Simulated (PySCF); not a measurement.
From one molecule to another.

First species: C4H7O2P.
SMILES: `O=C=PCCCO`

Second species: C3H3ClO2S.
SMILES: `C#CCS(=O)(=O)Cl`

Levels: B3LYP/def2-SVPD for dipole moment, HOMO energy, LUMO energy, HOMO–LUMO gap, static isotropic polarisability and electronic spatial extent ⟨r²⟩ about the centre of nuclear charge; TDDFT B3LYP/def2-SVPD for lowest singlet excitation; TDA B3LYP/def2-SVPD for lowest triplet excitation (Tamm–Dancoff); GFN2-xTB for rotational constant A and rotational constant C. Geometries: GFN2-xTB. All species are isolated and taken at one optimised geometry, non-relativistic unless stated; the electronic structure was computed with PySCF and density fitting.

The conformers computed, where there is a choice (atom-mapped SMILES and torsion angles):
- `[O:1]=[C:2]=[P:3][CH2:4][CH2:5][CH2:6][OH:7]`: C2–P3–C4–C5 -67°, P3–C4–C5–C6 -179°, C4–C5–C6–O7 -62°, H–O7–C6–C5 -60°
- `[CH:1]#[C:2][CH2:3][S:4](=[O:5])(=[O:6])[Cl:7]`: C2–C3–S4–O5 -54°

Values for the first species:

```
Dipole moment                                                     : 1.72 D
HOMO energy                                                       : -6.36 eV
LUMO energy                                                       : -2.10 eV
HOMO–LUMO gap                                                     : 4.26 eV
Lowest singlet excitation                                         : 2.78 eV
Lowest triplet excitation (Tamm–Dancoff)                          : 2.43 eV
Static isotropic polarisability                                   : 82.5 au
Electronic spatial extent ⟨r²⟩ about the centre of nuclear charge : 1221 bohr²
Rotational constant A                                             : 3.772 GHz
Rotational constant C                                             : 0.913 GHz
```

**Question.** Estimate the same properties for the second species, and the change in each.

**Answer.** 
```
                                                         property       first     second  second less first
                                                    dipole moment      1.72 D     3.86 D            +2.14 D
                                                      HOMO energy    -6.36 eV   -8.47 eV           -2.11 eV
                                                      LUMO energy    -2.10 eV   -2.12 eV           -0.02 eV
                                                    HOMO–LUMO gap     4.26 eV    6.35 eV           +2.09 eV
                                        lowest singlet excitation     2.78 eV    5.41 eV           +2.63 eV
                         lowest triplet excitation (Tamm–Dancoff)     2.43 eV    4.83 eV           +2.40 eV
                                  static isotropic polarisability     82.5 au    74.7 au            -7.8 au
electronic spatial extent ⟨r²⟩ about the centre of nuclear charge  1221 bohr²  933 bohr²         -288 bohr²
                                            rotational constant A   3.772 GHz  2.677 GHz         -1.095 GHz
                                            rotational constant C   0.913 GHz  1.338 GHz         +0.425 GHz
```

On the first: The principal polarisabilities are 65.7, 83.4 and 98.5 au; their mean is the isotropic value. The polarisability is 12.23 Å³ as a volume (1 au = 0.148185 Å³), or 1.33 au for each of the 62 electrons.

On the second: The vertical singlet–triplet gap S1 − T1 is 0.58 eV (TDDFT singlet less Tamm–Dancoff triplet; S1: HOMO−1→LUMO, weight 0.80; T1: HOMO→LUMO, weight 0.74). The polarisability is 11.07 Å³ as a volume (1 au = 0.148185 Å³), or 1.07 au for each of the 70 electrons.

Of two timed runs behind this (TDDFT B3LYP/def2-SVPD; inputs of 10 to 14 atoms), the shorter needed 36 s of wall time and the longer 37 s, on one thread of Arm Neoverse V1 (where recorded). Some hosts were shared with other jobs.
